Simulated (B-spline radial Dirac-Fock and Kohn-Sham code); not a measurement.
**At⁸⁺: scattering cross sections and density moments**

System: the At⁸⁺ ion, configuration [Xe] 4f14 5d9.

Input file task.json (cfg lists n, l and occupation; rrms is the nuclear radius in fm):

```json
{"items": [{
  "Z": 85,
  "q": 8,
  "cfg": [[1, 0, 2], [2, 0, 2], [2, 1, 6], [3, 0, 2], [3, 1, 6], [3, 2, 10], [4, 0, 2], [4, 1, 6], [4, 2, 10], [4, 3, 14], [5, 0, 2], [5, 1, 6], [5, 2, 9]],
  "A": 210,
  "rrms": 5.5391,
  "do": ["scatter"],
  "s": [0.0, 0.05, 0.1, 0.15, 0.2, 0.25, 0.3, 0.35, 0.4, 0.45, 0.5, 0.6, 0.7, 0.8, 0.9, 1.0, 1.1, 1.2, 1.4, 1.6, 1.8, 2.0, 2.5, 3.0, 3.5, 4.0, 5.0, 6.0],
  "pz": [0, 0.1, 0.2, 0.3, 0.4, 0.5, 0.6, 0.8, 1.0, 1.2, 1.4, 1.6, 1.8, 2.0, 2.5, 3.0, 4.0, 5.0, 7.0, 10.0, 15.0, 20.0, 30.0, 40.0, 60.0, 100.0],
  "hv_scatter": [2000, 10000, 17479.3, 20000, 30000, 50000, 100000, 500000]
}]}
```

Command: `python xray_run.py task.json out`

The computed values come from a radial atomic solver: relativistic Hartree-Fock (Dirac-Fock) wave functions, averaged over the configuration.

- Sum of ⟨r⟩: 32.71 bohr
- Sum of ⟨r²⟩: 24.74 bohr²
- Sum of ⟨1/r⟩: 681.37 per bohr
- Langevin diamagnetic susceptibility: -19.6 × 10⁻⁶ cm³/mol
- Lamb shielding (α²/3)Σ⟨1/r⟩: 12090 ppm

Coherent scattering is the Thomson cross section weighted by f₀², without anomalous dispersion; incoherent scattering is Klein-Nishina weighted by S. The Lamb formula is the non-relativistic shielding expression. Electron correlation is left out.

```csv
hν (keV),coherent (b),incoherent (b),incoherent per electron (b)
2,3718,1.274,0.0165
10,1816,11.59,0.150
17.4793,1027,18.11,0.235
20,871.0,19.71,0.256
30,513.4,24.46,0.318
50,246.2,29.18,0.379
100,80.28,31.27,0.406
500,4.359,21.63,0.281
```

Incoherent scattering overtakes coherent scattering between 100 and 500 keV.
